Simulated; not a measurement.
Sg XXXVIII, configuration [Kr] 4d10 4f14 5s1 5p6 5d(3/2: 2, 5/2: 0) (not the ground configuration).

Method: Dirac Kohn-Sham, PBE, spin-unpolarised, spherical densities, finite nucleus; Fermi nuclear charge, rms radius 5.97 fm (estimated from 0.836 A^(1/3) + 0.57 fm); computed with a radial shooting solver on a logarithmic mesh with Libxc functionals.

Energy parts (hartree):
| part | energy |
|---|---|
| total | -40079.6612 |
| kinetic | 54266.1472 |
| electron-nucleus | -105004.4537 |
| Hartree | 11235.1298 |
| exchange-correlation | -576.4846 |

Orbitals (lengths in bohr, moments of r in powers of bohr; r(90%) holds 90 % of the orbital's charge):
orbital  occ.  eigenvalue (hartree)       <r^4>      <r^2>      <r>  r(90%)
1s1/2       2             -6113.700   8.828e-08  0.0001705  0.01088  0.0205
2s1/2       2             -1246.304  0.00001100   0.002446  0.04470  0.0718
2p1/2       2             -1212.142   5.919e-06   0.001613  0.03522  0.0610
2p3/2       4             -919.1556  0.00001507   0.002762  0.04756  0.0775
3s1/2       2             -361.3096   0.0003908    0.01597   0.1174   0.174
3p1/2       2             -345.0239   0.0003197    0.01406   0.1091   0.166
3p3/2       4             -274.8660   0.0006263    0.02000   0.1310   0.197
3d3/2       4             -249.4256   0.0003808    0.01472   0.1120   0.174
3d5/2       6             -236.6139   0.0004548    0.01625   0.1181   0.182
4s1/2       2             -130.6494    0.007248    0.07130   0.2510   0.359
4p1/2       2             -122.8605    0.007048    0.06953   0.2468   0.358
4p3/2       4             -102.9386     0.01245    0.09306   0.2862   0.412
4d3/2       4             -90.76565     0.01183    0.08859   0.2775   0.409
4d5/2       6             -87.32086     0.01361    0.09528   0.2882   0.423
4f5/2       6             -71.41528     0.01106    0.08164   0.2664   0.404
4f7/2       8             -70.40271     0.01178    0.08451   0.2713   0.411
5s1/2       1             -61.35070     0.08846     0.2553   0.4783   0.668
5p1/2       2             -57.82972     0.09417     0.2622   0.4837   0.679
5p3/2       4             -51.28136      0.1477     0.3298   0.5430   0.759
5d3/2       2             -45.87683      0.1680     0.3485   0.5563   0.787
5d5/2       0             -44.74077      0.1861     0.3672   0.5712   0.807

The highest occupied level is 5d3/2 at -1248.4 eV. The electron density at the nucleus is 2.049e+07 e/bohr^3. The density falls to 0.001 e/bohr^3 at r = 1.28 bohr.

Timing: the run behind this took 0.3 s of wall time on one thread (processor not recorded).
